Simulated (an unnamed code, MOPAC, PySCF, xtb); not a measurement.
Donor–acceptor adduct: BFH2 (SMILES BF) (first 4 atoms) with NH3 (SMILES N); geometry from B3LYP-D3(BJ)/def2-TZVP.
(charge 0, multiplicity 1):
```xyz
8

B     -0.126    -0.373     1.437
F      0.937     0.379     0.922
H     -1.221     0.094     1.209
H     -0.026    -1.566     1.253
N      0.058    -0.197     3.094
H      0.008     0.787     3.348
H      0.965    -0.552     3.385
H     -0.666    -0.701     3.598
```

Counterpoise-corrected where a basis set is named; no monomer relaxation. Rows marked so take none.

Cores are frozen in the correlated methods. CBS: X⁻³ extrapolation of the correlation energy, Hartree–Fock from the larger set. Rows in 3-21G, 6-31G* carry no dispersion term and start afresh at each structure (6-31G* with six Cartesian d functions). The state reached by AM1, PM6 isn't checked.

The values were computed with the unnamed code; MOPAC for AM1, PM6 (differences of heats of formation); PySCF for 3-21G rows, 6-31G* rows, the dispersion terms; xtb for the GFN methods. Values without a source in brackets are computed.

```csv
level,interaction energy (kJ/mol)
AM1,-163.6
PM6,-191.8
GFN2-xTB,-130.8
BLYP-D4/def2-TZVPPD,-140.6
B3LYP/3-21G (no counterpoise),-211.6
B3LYP/6-31G*,-142.5
PBE0-D4/def2-TZVPPD,-169.8
M06-2X/6-31G* (no counterpoise),…
"MP2/CBS(aug-cc-pVTZ, aug-cc-pVQZ) + ΔCCSD(T)/aug-cc-pVDZ",…
```

Question: Some entries are withheld; supply them.

Answer: 
- M06-2X/6-31G* (no counterpoise), interaction energy (kJ/mol): -178.6
- MP2/CBS(aug-cc-pVTZ, aug-cc-pVQZ) + ΔCCSD(T)/aug-cc-pVDZ, interaction energy (kJ/mol): -157.9
